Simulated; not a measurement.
No XCIX, 4 electrons, occupied as [He] 2s2.

Calculated with a radial shooting solver on a logarithmic mesh with Libxc functionals: Dirac Kohn-Sham, BLYP, spin-unpolarised, spherical densities, finite nucleus; Fermi nuclear charge, rms radius 5.9 fm (estimated from 0.836 A^(1/3) + 0.57 fm).

Energy parts (eV):
| part | energy |
|---|---|
| total | -421142.56 |
| kinetic | 628384.02 |
| electron-nucleus | -1055214.36 |
| Hartree | 8849.13 |
| exchange-correlation | -3161.35 |

Orbitals (lengths in bohr, moments of r in powers of bohr; <r^-3> diverges for s and p1/2; r(max) is where P^2 peaks):
orbital  occ.  eigenvalue (eV)      <r^2>       <r^4>  <r^-3>    r(max)
1s1/2       2        -164553.1  0.0001913   1.086e-07       -  0.006623
2s1/2       2        -42013.37   0.002601  0.00001216       -   0.04025

The highest occupied level is 2s1/2 at -42013 eV. The electron density at the nucleus is 1.355e+07 e/bohr^3. For comparison, the ionisation energy in NIST's Atomic Spectra Database is 42100 eV (theoretical). In exact Kohn-Sham theory the highest level is minus the ionisation energy, but local and semilocal functionals leave it too shallow, through self-interaction and a potential that decays too fast; potentials with the right tail come closer.

The calculation behind this took 0.02 s (wall time) on one thread (processor not recorded).
